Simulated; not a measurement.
Ideal-gas functions of H₄O₂Si₂, SMILES `O[Si]O[SiH3]` at 298.15 K and 1 bar, from a frequency run at PBE0-D4/def2-TZVP.

Molar mass 92.2 g/mol, point group Cs (symmetry number 1), electronic degeneracy 1, moments of inertia 25.523, 245.147, 264.744 u Å². Harmonic wavenumbers (cm⁻¹, unscaled): 58, 93, 96, 287, 504, 592, 728, 731, 794, 893, 953, 956, 975, 1060, 2226, 2239, 2240, 3844.

Use S(trans) = R[1.5 ln M + 2.5 ln T − 1.1517]; rotational temperatures θ = 24.2544 K / I; S(rot) = R[ln(√π/σ · √(T³/θAθBθC)) + 1.5]; for each mode x = 1.438777 ν̃/T, S = R[x/(eˣ − 1) − ln(1 − e⁻ˣ)] and H = RT x/(eˣ − 1); 1 cm⁻¹ = 0.0119627 kJ/mol; R = 8.31446 J/(mol·K).

Task: By hand: the entropy, in J/(mol·K).

Result: Translation 165.3. Rotation: θ = 0.9503, 0.0989, 0.0916 K, giving 108.1. Vibration, mode by mode: 18.93, 15.05, 14.79, 6.24, 2.71, 1.94, 1.15, 1.14, 0.89, 0.60, 0.47, 0.47, 0.43, 0.31, 0.00, 0.00, 0.00, 0.00, in all 65.1. Electronic 0.0. Sum 338.5 J/(mol·K).

Task: By hand: H − E and G − E in kJ/mol, counted from the electronic energy.

Result: Zero-point energy ½ × 19269 × 0.0119627 = 115.3; thermal vibration 9.5; translation, rotation and pV give 4 RT = 9.9. H − E = 134.7 kJ/mol, and G − E = 134.7 − 298.15 × 338.5/1000 = 33.8 kJ/mol.

Vibration gives 19 % of the entropy, 48.8 J/(mol·K) of it from the modes under 150 cm⁻¹: soft modes count most, and the harmonic formula is weakest for them. The sum counts one conformer and one mirror image; others add a mixing term.

Wall times of runs on this molecule (8 atoms): PBE0-D4/def2-TZVP relaxation, 56 s; PBE0-D4/def2-TZVP vibrational analysis, 83 s. They ran on 2 threads of AMD EPYC 7R13. The hosts were shared, so the times are rough. The program was a development build.
